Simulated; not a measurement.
Start from `[OH][Ge]([OH])([F])[Cl]` and change one atom or group to get `[CH3][Ge]([OH])([OH])[Cl]`.

PBE0-D4/def2-TZVP geometries, multiplicity 1. Each molecule was computed in one conformer, which needn't be the lowest.

Scalar relativity is left out up to krypton.

```csv
property,`[OH][Ge]([OH])([F])[Cl]`
size of the dipole moment (PBE/def2-TZVPP) / D,1.90
LUMO energy (B3LYP/def2-TZVPP) / eV,-1.31
HOMO energy (ωB97M-V/def2-TZVPP) / eV,-12.02
LUMO energy (PBE0/def2-TZVPP) / eV,-0.93
HOMO energy (PBE/def2-TZVPP) / eV,-8.06
LUMO energy (ωB97M-V/def2-TZVPP) / eV,0.99
```

**Question.** What does the change do to each property? (An estimate is asked.)

**Answer.** The program gave:
```json
{"property": "size of the dipole moment (PBE/def2-TZVPP) / D", "`[CH3][Ge]([OH])([OH])[Cl]`": "0.86", "shift": "-1.04"}
{"property": "LUMO energy (B3LYP/def2-TZVPP) / eV", "`[CH3][Ge]([OH])([OH])[Cl]`": "-0.29", "shift": "1.02"}
{"property": "HOMO energy (ωB97M-V/def2-TZVPP) / eV", "`[CH3][Ge]([OH])([OH])[Cl]`": "-11.20", "shift": "0.82"}
{"property": "LUMO energy (PBE0/def2-TZVPP) / eV", "`[CH3][Ge]([OH])([OH])[Cl]`": "0.08", "shift": "1.01"}
{"property": "HOMO energy (PBE/def2-TZVPP) / eV", "`[CH3][Ge]([OH])([OH])[Cl]`": "-7.25", "shift": "0.81"}
{"property": "LUMO energy (ωB97M-V/def2-TZVPP) / eV", "`[CH3][Ge]([OH])([OH])[Cl]`": "1.78", "shift": "0.79"}
```

With PBE0 the HOMO rises by 0.80 eV and the LUMO rises by 1.01 eV, so the gap widens by about 0.21 eV. PBE moves the HOMO by 0.81 eV and ωB97M-V by 0.82 eV. Dipoles are sizes alone; their direction can turn.

B3LYP here is the variant with VWN-RPA as its local correlation; programs differ in this.

Positive LUMOs are unbound, so they and the gaps depend on the basis.

Wall-clock times of runs on species here (7 to 10 atoms): PBE0-D4/def2-TZVPP single point (2 runs), 3.7 to 5.5 s each on 2 to 4 threads; B97M-V/def2-TZVPP single point, 11 s on 4 threads; PBE0-D4/def2-TZVP relaxation (2 runs), 36 to 51 s each on 2 to 4 threads, plus one NVIDIA H100 GPU for one of the runs; PBE0-D4/def2-TZVP vibrational analysis, 3.1 min on 4 threads. The processor was AMD EPYC 7R13 (where recorded). Some hosts and some GPUs were shared, so the times are rough. The program was a development build.
